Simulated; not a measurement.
`C#[C][AlH][CH3]` + `N=CO` → `C#C/N=C/O` + `[CH3][AlH2]`  (substitution at a C–Al bond)

Gas-phase electronic energies from the program, PBE0-D4/def2-TZVP geometries. CCSD(T)/CBS adds triple-zeta CCSD(T) − MP2 to the extrapolated MP2 energy (def2 sets, frozen cores). This one scheme is used for every species. One conformer a species, not always the lowest.

```tsv
species	CCSD/CBS(def2) energy (Eh)
`C#[C][AlH][CH3]`	-359.10223
`N=CO`	-169.69203
`C#C/N=C/O`	-245.69836
`[CH3][AlH2]`	-283.04887
```

**Question.** Work out ΔE.

**Answer.** ΔE = (-245.69836) + (-283.04887) − (-359.10223) − (-169.69203) = 0.04703 Eh = +1.28 eV. CCSD(T)/CBS gives +1.26 eV.

Largest T1 diagnostic among the species: 0.015.

Leaving LDA and LC-ωPBE aside and taking each functional with its dispersion term where it has one, the values, not all of them listed here, spread over 0.24 eV, from revPBE-D4 to ωB97M-V. LDA lies −0.17 eV from PBE without D4. From PBE to PBE0 (25 % exact exchange), in def2-TZVPP and without D4, ΔE moves by +0.07 eV.

Wall times of runs on species here (6 to 9 atoms): LC-wPBE/def2-TZVPP single point (3 runs), 0.8 to 2.1 s each; PBE0-D4/def2-TZVP vibrational analysis (4 runs), 23 s to 1.9 min each. They ran on 2 to 4 threads of AMD EPYC 7R13 or Arm Neoverse V2 (where recorded). Some hosts were shared with other jobs. The program was a development build.
